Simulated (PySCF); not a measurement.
H6AlP (SMILES P.[AlH3]), singlet, at a GFN2-xTB geometry (such geometries of metal compounds can be far from the true shape), atoms displaced at random by about 0.03 Å a coordinate.

Here is a job for PySCF.
```python
from pyscf import gto, scf, dft

mol = gto.M(
    atom='''
Al    0.544344    1.048994    0.775468
H     1.555692   -0.053549    1.261218
H     1.046003    1.959739   -0.385977
H    -0.675798    1.471612    1.683557
P    -0.472069   -0.809756   -0.554005
H     0.578347   -1.353167   -1.309757
H    -1.458811   -1.254518   -1.553273
H    -0.648903   -1.859945    0.207043
''',
    basis='def2-svp',
    charge=0,
    spin=0,
    verbose=4,
)

mf = dft.RKS(mol)
mf.xc = 'pbe0'
mf.kernel()
g = mf.nuc_grad_method()
grad = g.kernel()
```

Question: What does this run give for the total energy, nuclear repulsion energy, Mulliken (on the basis functions themselves) charges in atom order, dipole moment, HOMO-LUMO gap, number of basis functions?

Answer: 
total energy: -586.9019 Eh
nuclear repulsion energy: 88.0484 Eh
Mulliken (on the basis functions themselves) charges in atom order: Al1 0.38, H2 -0.20, H3 -0.18, H4 -0.18, P5 0.03, H6 0.05, H7 0.05, H8 0.04
dipole moment: 3.70 D
HOMO-LUMO gap: 7.19 eV
number of basis functions: 66
